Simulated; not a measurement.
Total energies of CH₄AlBrOS (`C[O][Al]([SH])[Br]`).

Cartesian coordinates in Å:
```
C 0.477 -0.189 1.537
O 0.177 -0.425 0.189
Al -0.433 0.473 -1.082
S -0.699 -0.457 -3.015
Br -0.978 2.635 -0.806
H 1.537 -0.388 1.720
H 0.263 0.843 1.837
H -0.110 -0.861 2.171
H -0.233 -1.631 -2.551
```

Total charge 0; spin multiplicity 1. Correlated methods include outer-core shells of Br, which these sets cover unevenly. Scalar relativity is left out up to krypton. Geometry: relaxed with PBE0-D4/def2-TZVP. It is one conformer, not always the lowest. Basis def2-TZVPP.

RPA on PBE orbitals: Hartree–Fock energy of these orbitals -3327.10641 Eh, correlation -1.48103 Eh (frozen core).

| functional | energy without D4 (Eh) | D4 term (kJ/mol) |
| --- | --- | --- |
| revPBE | -3330.35633 | -55.2 |
| r2SCANh | -3330.60981 | -5.8 |

(1) Give the same for LDA (SPW92), PBE, BLYP, r2SCAN, B97M-V, PBE0, B3LYP, r2SCAN0, HSE06 (plane-wave form), BHLYP, CAM-B3LYP, LC-ωPBE, ωB97X-V, ωB97M-V, B2PLYP, PBE-QIDH. (Best estimate.)

B3LYP takes the VWN-RPA correlation (the form of Gaussian; ORCA's B3LYP/G). HSE06 is the plane-wave form, built on full-range PBE exchange. The double hybrids freeze the cores in their second-order part.

## Answers

(1) The program gave:
```
             functional  energy without D4 (Eh)  D4 term (kJ/mol)
            LDA (SPW92)             -3323.84878                 –
                    PBE             -3329.91311             -21.4
                   BLYP             -3330.73678             -45.3
                 r2SCAN             -3330.62002              -5.3
                 B97M-V             -3330.10341                 –
                   PBE0             -3330.06651             -18.6
                  B3LYP             -3330.81805             -34.8
                r2SCAN0             -3330.59578              -6.4
HSE06 (plane-wave form)             -3330.05186             -17.6
                  BHLYP             -3330.68033             -30.2
              CAM-B3LYP             -3330.84390             -19.4
                LC-ωPBE             -3330.12541                 –
                ωB97X-V             -3330.37480                 –
                ωB97M-V             -3330.52393                 –
                 B2PLYP             -3330.03843                 –
               PBE-QIDH             -3329.57253                 –
```

LC-ωPBE has ω = 0.4 bohr⁻¹.

Wall-clock times of runs on this molecule (9 atoms): PBE0-D4/def2-TZVPP single point, 3.2 s; wB97X-V/def2-TZVPP single point, 8 s; B97M-V/def2-TZVPP single point, 10 s; wB97M-V/def2-TZVPP single point, 12 s; PBE0-D4/def2-TZVP relaxation, 45 s; PBE0-D4/def2-TZVP vibrational analysis, 2.3 min. They ran on 4 threads (processor not recorded). The program was a development build.
